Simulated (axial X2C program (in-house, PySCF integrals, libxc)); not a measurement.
LvO: a run with one poor setting

Calculated with an in-house relativistic program for diatomic molecules. Spin-free means the one-electron spin-free X2C Hamiltonian. Basis: Lv dyall-v2z [12s14p10d6f], O dyall-v2z [5s5p1d] (cores contracted in-house); Gaussian nuclei, density fitting, unrestricted open shells. Masses: Lv 293 u (mass number), O 15.995 u.

One setting of this run was spoiled on purpose, so its numbers are not properties of LvO. Level: TPSS, spin-free; state M_S = 1, Λ = 0 (beyond evenly filled blocks: π+α, π-α).

```tsv
R (Å)	E − E(lowest point) (eV)	SCF iterations
1.863	0.8286	11
1.949	0.2756	11
2.014	0.0715	11
2.078	0.0000	11
2.142	0.0272	11
2.217	0.1490	11
2.292	0.3373	11
2.388	0.6401	13
2.506	1.0560	14
2.678	1.6751	15
```

Fit: Re 2.089 Å, ωe 635.3 cm⁻¹, residual 0.18 microhartree, De 3.42 eV.

Output at the reference distance:

```
spin-free X2C-1e  TPSS
basis functions 171  fitting functions 542  grid points 5078
iter        total energy     max residual
   1     -51872.966529260     5.51e-01
   2     -51872.968210409     1.40e-02
   3     -51872.862384057     1.06e-01
   4     -51872.957631225     4.24e-02
   5     -51872.970703336     6.73e-03
   6     -51872.971088153     1.47e-03
   7     -51872.971109418     3.25e-04
   8     -51872.971109503     3.04e-04
   9     -51872.971110356     7.59e-05
  10     -51872.971110420     1.11e-05
  11     -51872.971110421     5.71e-06
converged
one-electron -69902.58756357  Coulomb 18581.28960578  exact exchange 0.00000000  xc functional -780.93386773  nuclear repulsion 229.26071510
```

Question: Which setting was spoiled?
A. an excited determinant was followed
B. too few iterations allowed
C. integration grid too coarse
D. density fitting set too sparse
E. virtual space cut too low

Answer: D. Density fitting set too sparse: ratio 4 between fitting exponents against the usual 2.

Time and hardware: of two timed runs behind this (inputs of 2 atoms), the shorter needed 7 s of wall time and the longer 31 s, on one thread of Intel Xeon at 2.3 GHz. The hosts were shared, so the times are rough.
